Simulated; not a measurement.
Values are calculated unless marked as measured or tabulated.
Polarisability of the hassium ion Hs3+, [Rn] 5f14 6d4 7s1, at imaginary frequency. Code: a radial shooting solver on a logarithmic mesh with Libxc functionals. Model: scalar-relativistic Kohn-Sham, LB94 model potential, spin-unpolarised, spherical densities, finite nucleus; Fermi nuclear charge, rms radius 5.97 fm (estimated from 0.836 A^(1/3) + 0.57 fm). Response by self-consistent Sternheimer equations with the Hartree and adiabatic LDA kernel, the relativistic mass of each level held fixed and spin-orbit coupling left out.

w (hartree)  alpha1(iw) (bohr^3)
0.00266                    12.03
0.0143                     12.02
0.0360                     11.99
0.0697                     11.88
0.118                      11.62
0.186                      11.10
0.280                      10.17
0.413                      8.812
0.605                      7.134
0.892                      5.374
1.35                       3.735
2.12                       2.338
3.59                       1.258
6.94                      0.5213
17.5                      0.1231

Static values: alpha1 = 12.03 bohr^3 (1.782 angstrom^3; uncoupled 20.42). C6 = 90.69, triple-dipole C9 = 731.5 atomic units. One-pole (London) frequency 4 C6 / (3 alpha1^2) = 0.836 hartree, against 1.478 for minus the highest occupied eigenvalue.

The calculation behind this took 2.2 s on one thread (processor not recorded).
